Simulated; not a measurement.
Correlation energies from several functionals, in hartree. Species: Rn45+ [Kr] 4d5; Am [Rn] 5f7 7s2; C2+ [He] 2s2; No+ [Rn] 5f14 7s1. All-electron calculation, non-relativistic Kohn-Sham, PBE, spin-polarised, spherical densities, point nucleus. Program: a radial shooting solver on a logarithmic mesh with Libxc functionals. Every spin shell is full or empty, so the densities are truly spherical. Functionals are evaluated on that one density, not self-consistently.

functional    Rn45+       Am        C2+      No+
PW92        -5.0693  -10.017   -0.27400  -10.936
VWN5        -5.0867  -10.056   -0.27516  -10.978
PZ          -5.0727  -10.021   -0.27374  -10.949
Chachiyo    -5.0232  -9.9052   -0.26815  -10.826
PBE         -2.4778  -5.9723  -0.095957  -6.5924
PBEsol      -2.8338  -6.6658   -0.11808  -7.3349
P86         -3.0666  -6.7025   -0.10780  -7.3738
PW91        -2.7834  -6.3962   -0.10874  -7.0492
AM05        -4.7411  -9.4709   -0.24033  -10.361
OP (B88)    -2.2840  -5.0639   -0.12166  -5.5457
TPSS        -2.4829  -5.9702  -0.097704  -6.5871
SCAN        -2.4880  -6.0411  -0.096257  -6.6614
B95         -3.5023  -7.4560   -0.11658  -8.2478

Run times: 4 timed runs behind this needed 0.07 to 0.3 s of wall time each, on one thread (processor not recorded).
